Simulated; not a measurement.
Input:
A basis named .json is the Basis Set Exchange file of that set.

Input:
```yaml
crystal:
  periodic: [false, false, false]
  atoms:
    - {symbol: F, position_ang: [-0.00000000, -0.00000000, -1.14968044]}
    - {symbol: H, position_ang: [0.00000000, 0.00000000, 0.00000000]}
    - {symbol: F, position_ang: [0.00000000, 0.00000000, 1.14968044]}
basis:
  gaussian:
    orbitals: def2-TZVPPD.json
    fitting: {mean_field: def2-universal-jkfit, correlation: def2-TZVPPD-RIFIT.json}
magnetization: {spin_polarized: true, initial_magnetization: 1}
correlation: {method: mp2, electrons: outside_noble_gas}
```

Task: Which total energy does the run end on?

Result: -199.89636 Eh (RI-MP2/def2-TZVPPD). The basis has 97 functions.

This state (charge 0, doublet) is run at the relaxed geometry of the species with charge -1 and multiplicity 1.
